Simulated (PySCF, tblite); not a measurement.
Parent: `[CH3:1][CH2:2][CH2:3][PH:4][CH2:5][CH2:6][CH2:7][OH:8]` with C1–C2–C3–P4 -176°, C2–C3–P4–C5 -77°, C3–P4–C5–C6 -151°, P4–C5–C6–C7 -54°, C5–C6–C7–O8 61°, C6H15OP.

Computed geometry: GFN2-xTB, gas phase. One conformer each, not checked by frequencies here.

```
coordinate of the parent    value
                   C1–C2  1.524 Å
                   C2–C3  1.525 Å
                   C3–P4  1.871 Å
                   P4–C5  1.872 Å
                   C5–C6  1.524 Å
                   C6–C7  1.527 Å
                   C7–O8  1.406 Å
                C1–C2–C3   111.8°
                C2–C3–P4   111.5°
                C3–P4–C5    97.9°
                P4–C5–C6   112.8°
                C5–C6–C7   111.3°
                C6–C7–O8   111.8°
```

Q: How does the shared frame change in `[CH3:1][CH2:2][CH2:3][P@@H:4](=[S:5])[CH2:6][CH2:7][CH2:8][OH:9]` with C1–C2–C3–P4 62°, C2–C3–P4–S5 46°, C3–P4–C6–C7 147°, P4–C6–C7–C8 51°, C6–C7–C8–O9 58°, C6H15OPS? Atoms pair as C1 = C1, C2 = C2, C3 = C3, P4 = P4, C5 = C6, C6 = C7, C7 = C8, O8 = O9 (parent first).

A: 
```tsv
parent	relative	value in the relative	change
C1–C2	C1–C2	1.521 Å	-0.003
C2–C3	C2–C3	1.524 Å	-0.001
C3–P4	C3–P4	1.842 Å	-0.029
P4–C5	P4–C6	1.846 Å	-0.026
C5–C6	C6–C7	1.528 Å	+0.004
C6–C7	C7–C8	1.536 Å	+0.009
C7–O8	C8–O9	1.398 Å	-0.008
C1–C2–C3	C1–C2–C3	111.5°	-0.3
C2–C3–P4	C2–C3–P4	111.6°	+0.1
C3–P4–C5	C3–P4–C6	103.4°	+5.5
P4–C5–C6	P4–C6–C7	113.3°	+0.5
C5–C6–C7	C6–C7–C8	112.5°	+1.2
C6–C7–O8	C7–C8–O9	113.2°	+1.4
```

Of the parent's bonds, C3–P4 changes most (-0.029 Å). Bonds of the relative outside the shared frame: P4=S5 1.937 Å. Point group C1 → C1.

Q: How does the shared frame change in `[CH3:1][CH2:2][CH2:3][PH2+:4][CH2:5][CH2:6][CH2:7][OH:8]` (charge +1) with C1–C2–C3–P4 -58°, C2–C3–P4–C5 -148°, C3–P4–C5–C6 -50°, P4–C5–C6–C7 -55°, C5–C6–C7–O8 48°, [C6H16OP]+? Atoms pair as C1 = C1, C2 = C2, C3 = C3, P4 = P4, C5 = C5, C6 = C6, C7 = C7, O8 = O8 (parent first).

A: 
| parent | relative | value in the relative | change |
| --- | --- | --- | --- |
| C1–C2 | C1–C2 | 1.521 Å | -0.003 |
| C2–C3 | C2–C3 | 1.531 Å | +0.006 |
| C3–P4 | C3–P4 | 1.815 Å | -0.056 |
| P4–C5 | P4–C5 | 1.826 Å | -0.046 |
| C5–C6 | C5–C6 | 1.526 Å | +0.002 |
| C6–C7 | C6–C7 | 1.523 Å | -0.004 |
| C7–O8 | C7–O8 | 1.422 Å | +0.016 |
| C1–C2–C3 | C1–C2–C3 | 111.8° | 0.0 |
| C2–C3–P4 | C2–C3–P4 | 111.4° | -0.1 |
| C3–P4–C5 | C3–P4–C5 | 115.9° | +18.0 |
| P4–C5–C6 | P4–C5–C6 | 113.6° | +0.8 |
| C5–C6–C7 | C5–C6–C7 | 109.2° | -2.1 |
| C6–C7–O8 | C6–C7–O8 | 105.2° | -6.6 |

Of the parent's bonds, C3–P4 changes most (-0.056 Å). Point group C1 → C1.

Q: How does the shared frame change in `[CH3:1][CH2:2][CH2:3][P@@H:4](=[O:5])[CH2:6][CH2:7][CH2:8][OH:9]` with C1–C2–C3–P4 172°, C2–C3–P4–O5 -54°, C3–P4–C6–C7 45°, P4–C6–C7–C8 59°, C6–C7–C8–O9 -71°, C6H15O2P? Atoms pair as C1 = C1, C2 = C2, C3 = C3, P4 = P4, C5 = C6, C6 = C7, C7 = C8, O8 = O9 (parent first).

A: 
```
  parent  relative  value in the relative  change
   C1–C2     C1–C2                1.523 Å  -0.001
   C2–C3     C2–C3                1.524 Å  -0.001
   C3–P4     C3–P4                1.833 Å  -0.038
   P4–C5     P4–C6                1.838 Å  -0.034
   C5–C6     C6–C7                1.519 Å  -0.005
   C6–C7     C7–C8                1.523 Å  -0.004
   C7–O8     C8–O9                1.410 Å  +0.004
C1–C2–C3  C1–C2–C3                 111.7°    -0.1
C2–C3–P4  C2–C3–P4                 109.1°    -2.4
C3–P4–C5  C3–P4–C6                 109.8°   +11.9
P4–C5–C6  P4–C6–C7                 118.9°    +6.1
C5–C6–C7  C6–C7–C8                 112.2°    +0.9
C6–C7–O8  C7–C8–O9                 108.0°    -3.8
```

Of the parent's bonds, C3–P4 changes most (-0.038 Å). Bonds of the relative outside the shared frame: P4=O5 1.468 Å. Point group C1 → C1.
